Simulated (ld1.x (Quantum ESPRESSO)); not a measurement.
Pseudopotential generation for niobium: PAW, PBE, scalar-relativistic.

ld1.x (Quantum ESPRESSO) 7.5 input, shortened:

```
&input
   title='Nb', zed=41., rel=1, dft='PBE', iswitch=3,
   config='[Kr] 4d4 5s0 5p1'
 /
 &inputp
   pseudotype=3, lpaw=.true., tm=.true., lloc=-2, rcloc=2.40,
   nlcc=.true., rcore=1.95,
   which_augfun='PSQ', rmatch_augfun=1.80
 /
6
4S  1  0   2.00   0.00  1.85  2.05  0.0
5S  2  0   0.00   0.00  1.85  2.05  0.0
4P  2  1   6.00   0.00  1.75  2.10  0.0
5P  3  1   1.00   0.00  1.75  2.10  0.0
4D  3  2   4.00   0.00  1.90  2.60  0.0
4D  3  2   0.00   1.45  1.90  2.60  0.0
 &test
   configts(1)='4s2 4p6 4d4 5s0 5p1'
 /
```

All-electron outer shells of the reference configuration (PBE, scalar-relativistic, ld1.x):

```tsv
shell	level (eV)	outermost node (bohr)	outermost maximum (bohr)
3p	-348.05	0.17	0.39
3d	-197.50	–	0.33
4s	-59.64	0.53	1.04
4p	-35.78	0.54	1.12
5s	-4.79	1.40	3.04
4d	-4.18	0.55	1.49
5p	-1.75	1.62	4.15
```

Results:

```
Cutoffs needed                            : 25 Ry and 35 Ry (the cutoffs (Ry, on a coarse ladder) from which the occupation-weighted sum of valence levels, in a spherical-Bessel basis at the reference potential, stays within 10 and 1 mRy of its value at 400 Ry)
Ghost test                                : no extra level below or beside the all-electron valence levels (s, p, d, f tested) (spherical-Bessel basis up to 400 Ry, 20 bohr box)
Configuration tests                       : test run stopped at test 1 of 7 (negative rho)
Lowest eigenvalue of the overlap operator : 0.10 (s channel)
Density cutoff estimated by the generator : 123 Ry
```

Generation and tests took about 0.95 s on one core of a shared server CPU.
